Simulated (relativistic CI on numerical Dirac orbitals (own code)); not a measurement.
**Slater and spin-orbit integrals, Pa⁺**

Calculated at this level of theory: Dirac-Coulomb-Breit CI, KLI orbitals optimised for each configuration, a model potential for QED, valence Slater integrals scaled by 0.85, P86 correlation energy added to each configuration (own radial code, finite nucleus).

Slater integrals F^k, G^k are unscaled and averaged over j, outside the closed core [Rn]; ζ comes from projecting the Hamiltonian with its Breit term on Σ l·s of the shell.

- 5f2 7s2: F^2(5f,5f) = 61330, F^4(5f,5f) = 39312, F^6(5f,5f) = 28588, ζ(5f) = 1359.1 cm⁻¹; <r>(5f) = 1.594, <r^2>(5f) = 3.206 (bohr units).
- 5f2 7s 6d: F^2(5f,5f) = 60137, F^4(5f,5f) = 38467, F^6(5f,5f) = 27949, ζ(5f) = 1351.2, G^3(5f,7s) = 5699.4, F^2(5f,6d) = 27939, F^4(5f,6d) = 15570, G^1(5f,6d) = 20918, G^3(5f,6d) = 14444, G^5(5f,6d) = 10551, G^2(7s,6d) = 21920, ζ(6d) = 963.74 cm⁻¹; <r>(5f) = 1.621, <r^2>(5f) = 3.344, <r>(7s) = 3.9, <r^2>(7s) = 17.02, <r>(6d) = 3.086, <r^2>(6d) = 11.1 (bohr units).
- 5f 7s 6d2: ζ(5f) = 1533.9, G^3(5f,7s) = 5193.4, F^2(6d,6d) = 35672, F^4(6d,6d) = 23605, F^2(5f,6d) = 29471, F^4(5f,6d) = 16314, G^1(5f,6d) = 20219, G^3(5f,6d) = 14462, G^5(5f,6d) = 10712, G^2(7s,6d) = 21962, ζ(6d) = 1270.1 cm⁻¹; <r>(5f) = 1.509, <r^2>(5f) = 2.817, <r>(7s) = 3.778, <r^2>(7s) = 15.96, <r>(6d) = 2.918, <r^2>(6d) = 9.878 (bohr units).

(1) Give the Racah parameters of the d shell in 5f 7s 6d2.

In this model ζ of a weakly bound d, f or g electron outside closed shells comes out too small, for d by up to a factor of two or three and at times with the wrong sign; that of an outer p electron is too small as well.

Correlation outside the listed configurations is missing or only estimated: errors of thousands of cm⁻¹ between configurations and terms are usual at this charge. Rates and lifetimes follow the computed energies and can be off by large factors. The fine structure of a lone outer electron comes out too small, for d and f at times inverted, and misplaced configurations move strength between like terms. 7 of the 16 excited levels that our extract of the measured tables holds in this range could be paired (the sources list more); they are missed by 3122 cm⁻¹ on average and 4805 at most, and levels without a partner can miss by more. Some levels of the ground configuration have no partner and can miss by 10 % or more. The computed lowest level isn't the tabulated ground level, which NIST ASD gives as 5f2 7s2 3H4.

Averages of the first 10 configurations, taken without configuration mixing, which lowers the lowest level and can move excited configurations by several eV; other configurations of the list can lie among them:

| Configuration | Parity | States | Average energy above the lowest level (eV) |
| --- | --- | --- | --- |
| 5f2 7s2 | even | 91 | 2.2 |
| 5f2 7s 6d | even | 1820 | 2.7 |
| 5f 7s 6d2 | odd | 1260 | 2.8 |
| 5f 7s2 6d | odd | 140 | 2.7 |
| 5f2 7s 7p | odd | 1092 | 5.4 |
| 5f3 7s | odd | 728 | 4.9 |
| 5f2 6d 7p | odd | 5460 | 6.2 |
| 5f3 6d | odd | 3640 | 6.3 |
| 5f4 | even | 1001 | 10.3 |
| 5f 7s2 7p | even | 84 | 6.5 |

Answers

(1) B = F²/49 − 5F⁴/441 = 460 cm⁻¹ and C = 35F⁴/441 = 1873 cm⁻¹; values fitted to spectra at such low charge are typically 15 to 30 % smaller.

Cost: the calculation behind this took 7 s on one thread of Intel Xeon Platinum 8488C (Sapphire Rapids). The host was shared with other jobs.
